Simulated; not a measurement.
The numbers below are computed, except where a source is named.
Rb, 37 electrons, occupied as [Kr] 5s1.

Level of theory: Dirac Kohn-Sham, PBE, spin-unpolarised, spherical densities, finite nucleus; Fermi nuclear charge, rms radius 4.2036 fm (a radial shooting solver on a logarithmic mesh with Libxc functionals).

Energy parts (hartree):
| part | energy |
|---|---|
| total | -2981.42522 |
| kinetic | 3066.28927 |
| electron-nucleus | -7198.68846 |
| Hartree | 1251.77512 |
| exchange-correlation | -100.80114 |

Orbitals (lengths in bohr, moments of r in powers of bohr):
1s1/2: occ. 2; eigenvalue (hartree) -552.2580; <r> 0.04029
2s1/2: occ. 2; eigenvalue (hartree) -73.76030; <r> 0.1776
2p1/2: occ. 2; eigenvalue (hartree) -66.89910; <r> 0.1523
2p3/2: occ. 4; eigenvalue (hartree) -64.66534; <r> 0.1563
3s1/2: occ. 2; eigenvalue (hartree) -10.94591; <r> 0.5104
3p1/2: occ. 2; eigenvalue (hartree) -8.48783; <r> 0.5116
3p3/2: occ. 4; eigenvalue (hartree) -8.15231; <r> 0.5221
3d3/2: occ. 4; eigenvalue (hartree) -3.85260; <r> 0.5231
3d5/2: occ. 6; eigenvalue (hartree) -3.79564; <r> 0.5269
4s1/2: occ. 2; eigenvalue (hartree) -1.17159; <r> 1.456
4p1/2: occ. 2; eigenvalue (hartree) -0.60844; <r> 1.701
4p3/2: occ. 4; eigenvalue (hartree) -0.57615; <r> 1.740
5s1/2: occ. 1; eigenvalue (hartree) -0.08200; <r> 5.247
5p1/2: occ. 0; eigenvalue (hartree) -0.02825; <r> 7.519
5p3/2: occ. 0; eigenvalue (hartree) -0.02717; <r> 7.646

The highest occupied level is 5s1/2 at -2.231 eV. For comparison, the ionisation energy in NIST's Atomic Spectra Database is 4.177 eV (measured). In exact Kohn-Sham theory the highest level is minus the ionisation energy, but local and semilocal functionals leave it too shallow, through self-interaction and a potential that decays too fast; potentials with the right tail come closer.

Beside tabulated values, note that spin-unpolarised runs miss the spin-polarisation part of the exchange energy of open shells.

Run time: the calculation behind this needed 0.11 s of wall time on one thread (processor not recorded).
